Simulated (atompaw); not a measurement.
PBE PAW (atompaw) dataset for Mo, scalar-relativistic all-electron reference.

The input file (atompaw 4.2.0.5):

```
Mo 42
GGA-PBE scalarrelativistic loggrid 1500 logderivrange -7 5 301
5 5 4 0 0 0
5 0 0
5 1 0
4 2 5
0 0 0
c
c
c
v
v
c
c
v
v
c
v
3
2.85 2.20 1.95 1.85
n
n
y
-0.3
n
y
0.2
y
1.5
n
custom rrkj gramschmidtortho sinc
4 -0.5 troulliermartins
1.65
2.85
1.65
2.85
2.85
2.85
2.45
2.85
PWSCFOUT
UPFDX 0.0125d0 UPFXMIN -7.d0 UPFZMESH 42.d0
END
```

Command:

```bash
atompaw < Mo.input > Mo.log
```

Output (summary file):

```
Completed calculations for Mo (AE)

 Exchange-correlation type: GGA, Perdew-Burke-Ernzerhof

 Radial integration grid is logarithmic
 r0 =   2.0453037E-04 h =   8.5902757E-03   n =      1500 rmax =   8.0000000E+01

 Scalar relativistic calculation

 AEatom converged in  28 iterations
   nz     =  42.00
   delta  =       3.310956187435E-15

 All Electron Orbital energies:
  n  l      occupancy      energy
  1  0      2.0000000E+00 -1.4574386E+03
  2  0      2.0000000E+00 -2.0625904E+02
  3  0      2.0000000E+00 -3.5516487E+01
  4  0      2.0000000E+00 -5.2268067E+00
  5  0      0.0000000E+00 -7.2237324E-01
  2  1      6.0000000E+00 -1.8444053E+02
  3  1      6.0000000E+00 -2.8365854E+01
  4  1      6.0000000E+00 -3.3286873E+00
  5  1      0.0000000E+00 -4.3417755E-01
  3  2      1.0000000E+01 -1.6732957E+01
  4  2      5.0000000E+00 -7.6541942E-01

 Total energy
   Total                    :    -8096.73233665336647

 ---
 Completed calculations for Mo (SC)

 Exchange-correlation type: GGA, Perdew-Burke-Ernzerhof

 Radial integration grid is logarithmic
 r0 =   2.0453037E-04 h =   8.5902757E-03   n =      1500 rmax =   8.0000000E+01

 Scalar relativistic calculation

 SCatom converged in   4 iterations
   nz     =  42.00
   delta  =       2.410068363956E-16

 Valence Electron Orbital energies:
  n  l      occupancy      energy
   4  0      2.0000000E+00 -5.2268067E+00
   5  0      0.0000000E+00 -7.2237324E-01
   4  1      6.0000000E+00 -3.3286872E+00
   5  1      0.0000000E+00 -4.3417755E-01
   4  2      5.0000000E+00 -7.6541942E-01

 Total energy
   Total                    :    -8096.73233663994324
   Valence                  :     -362.60232025318385

 PAW parameters:
       lmax =            3
         rc =    2.8545967131509236
        irc =         1112
   rc_shape =    2.2060448327166613
    rc_vloc =    1.9560468743187096
    rc_core =    1.8577727999907168
   Vloc: Norm-conserving Troullier-Martins with l= 4;e=  -5.0000E-01
   Projector type: RRKJ pseudization + Gram-Schmidt ortho.
   Sinc^2 compensation charge shape zeroed at   2.2060E+00

 Number of basis functions     8
 No.   n  nodes  l      Energy         Cp coeff         Occ
  1    4    3    0   -0.5226807E+01  0.1000000E+01  0.2000000E+01
  2    5    4    0   -0.7223732E+00  0.4927065E+00  0.0000000E+00
  3    4    2    1   -0.3328687E+01  0.1000000E+01  0.6000000E+01
  4    5    3    1   -0.4341775E+00  0.7492718E+00  0.0000000E+00
  5    4    1    2   -0.7654194E+00  0.1000000E+01  0.5000000E+01
  6  999    2    2   -0.3000000E+00  0.8720867E+00  0.0000000E+00
  7  999    0    3    0.2000000E+00  0.1000000E+01  0.0000000E+00
  8  999    1    3    0.1500000E+01 -0.3595448E+00  0.0000000E+00

 Eigenvalues of overlap operator (in the basis of projectors):
    1        1.88702179E-01
    2        3.13137438E-01
    3        4.36898197E-01
    4        2.66440443E+00
    5        1.29502636E+01
    6        1.34631780E+02
    7        4.01094647E+02
    8        9.43919114E+03

 Orbital leakage outside PAW augmentation regions
   orb  is_core?  %out_of_sphere
   1 0    T           0.00
   2 0    T           0.00
   3 0    T           0.00
   4 0    F           0.08
   5 0    F          60.78
   2 1    T           0.00
   3 1    T           0.00
   4 1    F           0.46
   5 1    F          82.42
   3 2    T           0.00
   4 2    F          13.31

 Summary of PAW energies
   Total valence energy     :   -362.60232840627202
   Smooth energy            :     -6.55679110878247
   One center               :   -356.04553729748955
   Smooth kinetic           :     40.32555120159619
   Vloc energy              :    -35.92533639124180
   Smooth exch-corr         :    -15.77220426490988
   One-center xc            :   -230.87815110929162
```

Note: ghost state, extra bound levels that the all-electron valence spectrum of the same l lacks: d at -12.4 eV. A true bound ghost makes a file unfit for plane-wave use.

The run took about 6.6 s on one core of a shared server CPU.
